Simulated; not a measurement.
Someone proposes this structure and relaxes it. C2H8OSi (intended: SMILES CC[SiH2]O), force-field geometry of the drawing.

```xyz
12

C     -1.3502     0.5196     0.4833
C     -0.5567    -0.1811    -0.6115
Si     1.1297    -0.7086     0.0137
O      2.0234     0.6712     0.5073
H     -2.3446     0.8155     0.0879
H     -0.8181     1.4340     0.8222
H     -1.5012    -0.1615     1.3479
H     -1.1095    -1.0811    -0.9537
H     -0.4222     0.5064    -1.4730
H      0.9646    -1.6194     1.1562
H      1.8529    -1.4026    -1.0622
H      2.1319     1.2075    -0.3181
```
Charge 0, spin multiplicity 1.

Level of theory: PBE0/def2-TZVP, restricted.

After 10 energy evaluations the energy has fallen by 3.95 kcal/mol and the intended bonds are there. The end point (C1): minimum.

Final geometry:
```xyz
12

C     -1.4079     0.5274     0.4736
C     -0.5776    -0.1840    -0.5920
Si     1.1343    -0.6795    -0.0272
O      2.0408     0.6092     0.4740
H     -2.3969     0.8024     0.0984
H     -0.9172     1.4421     0.8146
H     -1.5543    -0.1071     1.3517
H     -1.0837    -1.0974    -0.9292
H     -0.4802     0.4442    -1.4858
H      1.0474    -1.5675     1.1600
H      1.8229    -1.3961    -1.1410
H      2.3723     1.2062    -0.1971
```

Another start of this set ends 0.48 kcal/mol lower at this level (same bonds; that end against this one: another conformation, C–Si–O–H torsions 175° against 73°; C1). Bonds are judged by distance (1.2 times the sum of covalent radii, 1.32 for bridging hydrogen, 1.5 where pieces are held stiffly; atoms across a flat four-ring of two O, N, S or halogen bridges, and doubly bridged s-block atoms, are not joined).
